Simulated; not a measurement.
Results of a calculation; reference values are marked as such.
All-electron atom: the phosphorus ion P11+ in [He] 2s1.5 3s0.5 (fractional occupations, a model configuration).

Level of theory: scalar-relativistic Kohn-Sham, RPBE, spin-polarised, spherical densities, point nucleus; open shells are filled with parallel spins first (a radial shooting solver on a logarithmic mesh with Libxc functionals).

Energy parts (hartree):
total: -253.60265
kinetic: 254.93707
electron-nucleus: -528.48559
Hartree: 31.42751
exchange-correlation: -11.48164

Orbitals (lengths in bohr, moments of r in powers of bohr; <r^-3> diverges for s and p1/2; r(90%) holds 90 % of the orbital's charge):
1s up: occ. 1; eigenvalue (hartree) -95.44668; <1/r> 14.74; <r^4> 0.0005120; r(90%) 0.183
1s down: occ. 1; eigenvalue (hartree) -95.38470; <1/r> 14.73; <r^4> 0.0005115; r(90%) 0.183
2s up: occ. 1; eigenvalue (hartree) -20.22983; <1/r> 3.373; <r^4> 0.08518; r(90%) 0.672
2s down: occ. 0.5; eigenvalue (hartree) -19.98748; <1/r> 3.367; <r^4> 0.08640; r(90%) 0.675
2p up: occ. 0; eigenvalue (hartree) -19.11327; <1/r> 3.295; <r^4> 0.05927; <r^-3> 99.74; r(90%) 0.615
2p down: occ. 0; eigenvalue (hartree) -18.90835; <1/r> 3.301; <r^4> 0.05959; <r^-3> 100.5; r(90%) 0.616
3s up: occ. 0.5; eigenvalue (hartree) -8.26424; <1/r> 1.408; <r^4> 2.212; r(90%) 1.51
3s down: occ. 0; eigenvalue (hartree) -8.09497; <1/r> 1.426; <r^4> 2.172; r(90%) 1.50
4s up: occ. 0; eigenvalue (hartree) -4.43386; <1/r> 0.7783; <r^4> 22.28; r(90%) 2.66

The highest occupied level is 3s up at -224.88 eV. The configuration is held as typed, so some empty levels lie below it. Spin moment in Bohr magnetons: 1. The density falls to 0.001 e/bohr^3 at r = 1.88 bohr. Summed over all electrons, <r^2> = 0.9874 bohr^2, which gives a Langevin (diamagnetic) susceptibility term of -0.782 x 10^-6 cm^3/mol.

Cost: the calculation behind this took 0.11 s (wall time) on one thread (processor not recorded).
